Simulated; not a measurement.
All-electron atom: Db+ in [Rn] 5f14 6d2 7s2.

All-electron calculation, Dirac Kohn-Sham, PBE, spin-unpolarised, spherical densities, finite nucleus; open shells fill j = l - 1/2 first; Fermi nuclear charge, rms radius 5.96 fm (estimated from 0.836 A^(1/3) + 0.57 fm). Program: a radial shooting solver on a logarithmic mesh with Libxc functionals.

Energy parts (Ry):
part                        energy
total                  -79438.0013
kinetic                106245.4807
electron-nucleus      -213341.5873
Hartree                 28891.9830
exchange-correlation    -1233.8776

Orbitals (lengths in bohr, moments of r in powers of bohr; r(max) is where P^2 peaks):
| orbital | occ. | eigenvalue (Ry) | r(max) | <1/r> |
|---|---|---|---|---|
| 1s1/2 | 2 | -11839.40 | 0.006218 | 159.1 |
| 2s1/2 | 2 | -2333.123 | 0.03911 | 41.68 |
| 2p1/2 | 2 | -2265.468 | 0.02654 | 41.91 |
| 2p3/2 | 4 | -1708.976 | 0.03734 | 26.61 |
| 3s1/2 | 2 | -613.3866 | 0.1116 | 14.85 |
| 3p1/2 | 2 | -581.1533 | 0.1021 | 14.82 |
| 3p3/2 | 4 | -448.6091 | 0.1232 | 10.75 |
| 3d3/2 | 4 | -398.0729 | 0.09369 | 10.65 |
| 3d5/2 | 6 | -373.6777 | 0.09903 | 9.961 |
| 4s1/2 | 2 | -168.5624 | 0.2470 | 6.357 |
| 4p1/2 | 2 | -153.2010 | 0.2417 | 6.262 |
| 4p3/2 | 4 | -116.4435 | 0.2809 | 4.873 |
| 4d3/2 | 4 | -92.36313 | 0.2671 | 4.703 |
| 4d5/2 | 6 | -86.04917 | 0.2777 | 4.459 |
| 4f5/2 | 6 | -54.33673 | 0.2295 | 4.233 |
| 4f7/2 | 8 | -52.53368 | 0.2340 | 4.142 |
| 5s1/2 | 2 | -40.81229 | 0.4977 | 2.910 |
| 5p1/2 | 2 | -34.23858 | 0.5051 | 2.802 |
| 5p3/2 | 4 | -24.30774 | 0.5815 | 2.263 |
| 5d3/2 | 4 | -14.71174 | 0.6089 | 2.048 |
| 5d5/2 | 6 | -13.26481 | 0.6319 | 1.947 |
| 6s1/2 | 2 | -6.71650 | 1.025 | 1.228 |
| 6p1/2 | 2 | -4.62702 | 1.096 | 1.107 |
| 6p3/2 | 4 | -2.95816 | 1.309 | 0.8729 |
| 5f5/2 | 6 | -2.43806 | 0.7159 | 1.485 |
| 5f7/2 | 8 | -2.19311 | 0.7310 | 1.442 |
| 7s1/2 | 2 | -0.96896 | 2.557 | 0.4322 |
| 6d3/2 | 2 | -0.82215 | 1.730 | 0.5796 |
| 6d5/2 | 0 | -0.72513 | 1.848 | 0.5367 |

The highest occupied level is 6d3/2 at -11.186 eV. Summed over all electrons, <r^2> = 71.76 bohr^2, which gives a Langevin (diamagnetic) susceptibility term of -56.8 x 10^-6 cm^3/mol. For comparison, the ionisation energy in NIST's Atomic Spectra Database is 14 eV (theoretical). In exact Kohn-Sham theory the highest level is minus the ionisation energy, but local and semilocal functionals leave it too shallow, through self-interaction and a potential that decays too fast; potentials with the right tail come closer. The density falls to 0.001 e/bohr^3 at r = 4.50 bohr.

Beside tabulated values, note that spin-unpolarised runs miss the spin-polarisation part of the exchange energy of open shells.

The calculation behind this needed 0.22 s of wall time on one thread (processor not recorded).
